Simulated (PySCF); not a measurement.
Predicted microwave data (PBE0/pcSseg-1 in PySCF (dipole) on a GFN2-xTB geometry, gas phase) for one isomer of C5H6F4Si:

```
Rotational constants : A = 2428, B = 551.1, C = 530.9 MHz
Dipole components    : |μa| = 0.62 D, |μb| = 0.23 D, |μc| = 0.51 D
Inertial defect      : -173.19 u·Å²
κ                    : -0.98
```

Problem. Which candidate fits, each taken in the one conformer that was computed?
A. `[F:1][C:2]([F:3])=[C:4]([F:5])[C@@H:6]1[CH2:7][C@@H:8]([F:9])[SiH2:10]1` with C2–C4–C6–C7 -130°
B. `[F:1][CH2:2][C@@H:3]1[SiH2:4][C@H:5]1[C:6]([F:7])=[C:8]([F:9])[F:10]` with F1–C2–C3–Si4 -70°, Si4–C5–C6–F7 -137°
C. `[CH2:1]=[CH:2][Si@@H:3]1[CH2:4][C@:5]1([F:6])[C:7]([F:8])([F:9])[F:10]` with C1–C2–Si3–C4 -156°
D. `C1[C@@H](F)[Si@@H](CC=1)C(F)(F)F`

Solution. A. It is FC(F)=C(F)[C@@H]1C[C@@H](F)[SiH2]1, a near-prolate asymmetric top, point group C1. The candidates at the same level (rigid rotor, commonest isotopes):

```json
{"SMILES": "C=C[Si@@H]1C[C@]1(F)C(F)(F)F", "A (MHz)": "1768", "B (MHz)": "812.0", "C (MHz)": "684.7", "μa (D)": "3.73", "μb (D)": "0.40", "μc (D)": "0.93", "Δ (u·Å²)": "-170.09", "point group": "C1", "rotor": "asymmetric top"}
{"SMILES": "FC(F)=C(F)[C@@H]1C[C@@H](F)[SiH2]1", "A (MHz)": "2428", "B (MHz)": "551.1", "C (MHz)": "530.9", "μa (D)": "0.62", "μb (D)": "0.23", "μc (D)": "0.51", "Δ (u·Å²)": "-173.19", "point group": "C1", "rotor": "near-prolate asymmetric top"}
{"SMILES": "FC[C@@H]1[SiH2][C@H]1C(F)=C(F)F", "A (MHz)": "1861", "B (MHz)": "588.9", "C (MHz)": "561.4", "μa (D)": "0.93", "μb (D)": "0.36", "μc (D)": "1.04", "Δ (u·Å²)": "-229.60", "point group": "C1", "rotor": "near-prolate asymmetric top"}
{"SMILES": "F[C@@H]1C=CC[Si@H]1C(F)(F)F", "A (MHz)": "1797", "B (MHz)": "793.1", "C (MHz)": "671.2", "μa (D)": "1.45", "μb (D)": "2.05", "μc (D)": "0.29", "Δ (u·Å²)": "-165.55", "point group": "C1", "rotor": "asymmetric top"}
```

`FC[C@@H]1[SiH2][C@H]1C(F)=C(F)F` has A 23 % too low; `F[C@@H]1C=CC[Si@H]1C(F)(F)F` has B 44 % too high; `C=C[Si@@H]1C[C@]1(F)C(F)(F)F` has B 47 % too high. No structure here is proved a minimum.

Cost: 4 timed runs behind this (PBE0/pcSseg-1 NMR shielding; inputs of 16 atoms) needed 67 to 83 s of wall time each, on one thread of Arm Neoverse N1. The hosts were shared, so the times are rough.
